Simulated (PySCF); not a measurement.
# Heavy-atom effects in `C[C@@H](F)[PbH3]`, C$_{2}$H$_{7}$FPb

Bonds (- single, = double, # triple, : aromatic): C1-C2 1.505 Å, C2-F3 1.377 Å, C2-Pb4 2.274 Å. C1 carries H5, H6, H7; C2 carries H8; Pb4 carries H9, H10, H11. Stereochemistry as in C[C@@H](F)[PbH3].

Level of theory for the GIAO shieldings: PBE0/pcJ-1 (dyall-v2z on Pb), isolated molecule, Gaussian nuclear model, structure from PBE0-D3(BJ)/def2-SVP (PySCF 2.14.0).

Equivalent atoms are averaged.

Isotropic shieldings, Schrödinger Hamiltonian:
```
     atoms  σ (ppm)
       Pb4     6346
        F3    401.4
        C1    158.9
        C2     98.9
  H5/H6/H7    29.61
        H8    26.18
H9/H10/H11    27.62
```

Task: Give the shieldings of the two-component calculation and the changes.

Result: 
```
     atoms  place against the nearest atom past Zn  scalar change  spin change  σ, full (ppm)
       Pb4                                  itself            -67        +5445          11724
        F3                            2 bonds away          -27.2         +0.9          375.1
        C1                            2 bonds away           +0.2         -1.2          157.9
        C2                                  bonded          -13.2         +4.6           90.3
  H5/H6/H7                            3 bonds away          -0.03        -0.26          29.32
        H8                            2 bonds away          -0.33        -0.57          25.28
H9/H10/H11                                  bonded          -1.34        -3.60          22.68
```

Scalar change: spin-free X2C less non-relativistic. Spin change: spin–orbit X2C less spin-free X2C; at a heavy nucleus it also holds the spin-dependent field terms, which shield all compounds of the element alike (a few ppm at F already). Among H and C the largest spin change is at C2 (bonded): shielded by 4.6 ppm, so its chemical shift falls against a spin-free estimate.

Task: How much does spin–orbit coupling lower the total energy, and what happens to the HOMO–LUMO gap?

Result: With screened-nuclear spin–orbit coupling the energy falls by 674.1 eV, nearly all of it in the cores of the heavy atoms; the gap goes from 7.04 to 6.99 eV.

Timing: 3 timed runs behind this (PBE0/pcJ-1 Pb:dyall-v2z NMR shielding; inputs of 11 atoms) needed 2 to 7.6 min of wall time each, on one thread of Arm Neoverse V2. The hosts were shared with other jobs, which can slow a run.
